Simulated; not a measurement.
Single points on BC₅⁻.

```yaml
crystal:
  periodic: [false, false, false]
  atoms:
    - {symbol: B, position_ang: [-0.464422, -0.939676, -0.007891]}
    - {symbol: C, position_ang: [1.102258, 0.013334, 0.021169]}
    - {symbol: C, position_ang: [-1.618623, 0.002219, -0.033074]}
    - {symbol: C, position_ang: [-0.658673, 0.883901, -0.017623]}
    - {symbol: C, position_ang: [0.984614, -1.284850, 0.024002]}
    - {symbol: C, position_ang: [0.654846, 1.325083, 0.013407]}
basis:
  gaussian: {orbitals: def2-TZVPD}
total_charge: -1
hamiltonian: {xc: pbe0, dispersion: d4}
scf: {omitted_lower_state_checks: [starts]}
output: {orbitals: {seedname: orbitals}}
```

The file start.molden holds the orbitals of an earlier run on this structure, at another level or in another basis.

```sh
$ dft run in.yaml --threads 4 --pin off --events-out ev --progress --plain --max-ram 4787MiB
```

It prints (some lines left out):

```
Functional definition: PBE0
1035 factors; their error is unknown
mean field evaluation 1: about -5844.6913 eV, gradient 4.2e1 eV
mean field evaluation 2: about -5841.7676 eV, gradient 5.2e1 eV
mean field evaluation 4: about -5848.9431 eV, gradient 5.8e0 eV
mean field evaluation 8: about -5849.0321 eV, gradient 1.8e-1 eV
mean field evaluation 16: about -5849.0560 eV, gradient 4.1e-4 eV
mean field -5849.05600996 eV, -214.9488437334 hartree, gradient 7.3e-5 eV, S^2 0.000000; 0 other end points of the search recorded, 0 dependent functions left out
reference -5849.05604185 eV, -214.9488449052 hartree; 18, 18 occupied and 204, 204 virtual orbitals, 1035 factors
Total energy: -5849.22160320 eV, -214.9549291727 hartree
Checks for a lower state left out: starts
```

Hardware: 4 threads of Intel Xeon Platinum 8488C on a shared host. Wall time 1.5 s.

As the first input, with `gaussian: {orbitals: def2-TZVPD, initial_orbitals: start.molden}`, `hamiltonian: {xc: pbe, dispersion: d4}` (abridged; 1.1 s):

```
Functional definition: PBE
mean field -5849.20116906 eV, -214.9541782321 hartree, gradient 2.2e-5 eV, S^2 0.000000
Total energy: -5849.40166592 eV, -214.9615463558 hartree
Checks for a lower state left out: starts
```

The first input with `gaussian: {orbitals: def2-TZVPD, initial_orbitals: start.molden}`, `hamiltonian: {xc: lda}` (abridged; 0.7 s):

```
Functional definition: SPW92
mean field -5802.06662049 eV, -213.2220155209 hartree, gradient 1.9e-5 eV, S^2 0.000000
Total energy: -5802.06666100 eV, -213.2220170096 hartree
Checks for a lower state left out: starts
```

Geometry: PBE-D4/def2-SVP, that of the neutral doublet.

The structure comes from a short search, and lower isomers may exist.
